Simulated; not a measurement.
Molecule: CHO, charge 0, multiplicity 2. 
Coordinates optimised at B3LYP-D3(BJ)/def2-TZVP:
```
C
O 1 1.1718
H 1 1.1249 2 124.43
```
Charge 0, spin multiplicity 2.

Quantity: vertical ionisation energy (to the singlet state of charge +1; each state is the SCF solution reached for its spin; for the singlet the Hartree-Fock reference is unstable and T1 is 0.023), in eV. Cores are frozen in MP2, double hybrids, RPA and coupled cluster. Open shells: UHF or UKS. Spin-orbit coupling is left out. Non-relativistic. CBS marks a two-point X^-3 extrapolation of the correlation energy; Hartree-Fock from the larger set. The bracket is a focal-point correction in the basis named.

| level | program | vertical ionisation energy (eV) |
|---|---|---|
| HF/def2-TZVPPD | unnamed code | 9.54 |
| HF/aug-cc-pVQZ | unnamed code | 9.54 |
| MP2/def2-TZVPPD | unnamed code | ___ |
| MP2/aug-cc-pVQZ | unnamed code | 9.01 |
| MP2/def2-QZVPPD | unnamed code | 9.00 |
| MP2/CBS(def2-TZVPPD,def2-QZVPPD) | unnamed code | 9.03 |
| RI-MP2/aug-cc-pVTZ | unnamed code | ___ |
| SCS-MP2/aug-cc-pVDZ | unnamed code | 8.81 |
| SCS-MP2/def2-QZVPPD | unnamed code | 8.98 |
| CCSD/def2-QZVPPD | unnamed code | 9.34 |
| CCSD/CBS(aug-cc-pVTZ,aug-cc-pVQZ) | unnamed code | ___ |
| CCSD(T)/aug-cc-pVDZ | unnamed code | ___ |
| CCSD(T)/aug-cc-pVQZ | unnamed code | 9.24 |
| RI-MP2/CBS(aug-cc-pVTZ,aug-cc-pVQZ)+[CCSD(T)-MP2]/aug-cc-pVDZ | unnamed code | ___ |
| CCSD(T)/CBS(aug-cc-pVTZ,aug-cc-pVQZ) | unnamed code | 9.27 |

Q: Complete the blanks.

A: 
- MP2/def2-TZVPPD, vertical ionisation energy (eV): 8.95
- RI-MP2/aug-cc-pVTZ, vertical ionisation energy (eV): 8.97
- CCSD/CBS(aug-cc-pVTZ,aug-cc-pVQZ), vertical ionisation energy (eV): 9.38
- CCSD(T)/aug-cc-pVDZ, vertical ionisation energy (eV): 9.04
- RI-MP2/CBS(aug-cc-pVTZ,aug-cc-pVQZ)+[CCSD(T)-MP2]/aug-cc-pVDZ, vertical ionisation energy (eV): 9.25
